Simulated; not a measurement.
Values are calculated unless marked as measured or tabulated.
Minus the highest occupied eigenvalue as an estimate of the ionisation energy, I to I19+. The LB94 potential has the -1/r tail that LDA and GGA lack but no energy functional. Level of theory: scalar-relativistic Kohn-Sham, LB94 model potential, spin-polarised, spherical densities, finite nucleus; open shells are filled with parallel spins first (spin-orbit coupling, left out, can overturn this in heavy ions); Fermi nuclear charge, rms radius 4.75 fm (a radial shooting solver on a logarithmic mesh with Libxc functionals).

| species | configuration | HOMO | -e(HOMO) (eV) | <r> (bohr) | IE, NIST (eV) | kind |
|---|---|---|---|---|---|---|
| I | [Kr] 4d10 5s2 5p5 | 5p down | 11.455 | 2.42 | 10.451 | exp. |
| I+ | [Kr] 4d10 5s2 5p4 | 5p down | 20.364 | 2.26 | 19.131 | exp. |
| I2+ | [Kr] 4d10 5s2 5p3 | 5p up | 30.496 | 2.19 | 29.57 | exp. |
| I3+ | [Kr] 4d10 5s2 5p2 | 5p up | 40.883 | 2.09 | 40.36 | exp. |
| I4+ | [Kr] 4d10 5s2 5p1 | 5p up | 52.003 | 2.00 | 51.52 | exp. |
| I5+ | [Kr] 4d10 5s2 | 5s | 78.119 | 1.71 | 74.4 | semi-emp. |
| I6+ | [Kr] 4d10 5s1 | 5s up | 91.919 | 1.67 | 87.6 | semi-emp. |
| I7+ | [Kr] 4d10 | 4d | 151.36 | 0.900 | 150.8 | exp. |
| I8+ | [Kr] 4d9 | 4d down | 174.77 | 0.880 | 171 | theory |
| I9+ | [Kr] 4d8 | 4d down | 199.02 | 0.861 | 197 | theory |
| I10+ | [Kr] 4d7 | 4d down | 224.08 | 0.843 | 221 | theory |
| I11+ | [Kr] 4d6 | 4d down | 249.95 | 0.827 | 247 | theory |
| I12+ | [Kr] 4d5 | 4d up | 279.94 | 0.813 | 279 | theory |
| I13+ | [Kr] 4d4 | 4d up | 307.35 | 0.799 | 307 | theory |
| I14+ | [Kr] 4d3 | 4d up | 335.47 | 0.784 | 335 | theory |
| I15+ | [Kr] 4d2 | 4d up | 364.30 | 0.771 | 365 | theory |
| I16+ | [Kr] 4d1 | 4d up | 393.85 | 0.758 | 393 | theory |
| I17+ | [Kr] | 4p | 510.13 | 0.711 | 505 | theory |
| I18+ | [Ar] 3d10 4s2 4p5 | 4p down | 542.16 | 0.703 | 535 | theory |
| I19+ | [Ar] 3d10 4s2 4p4 | 4p down | 574.79 | 0.693 | 569 | theory |

Reference values: NIST Atomic Spectra Database (exp. = measured, semi-emp. = semi-empirical, theory = theoretical value adopted there). Open shells are spherical and high-spin; term and fine-structure splittings are not resolved. Spin-orbit splitting is averaged out at the scalar-relativistic level.

Time and hardware: 20 timed runs behind this took 0.17 to 3.9 s of wall time each (median 0.19 s), on one thread (processor not recorded).
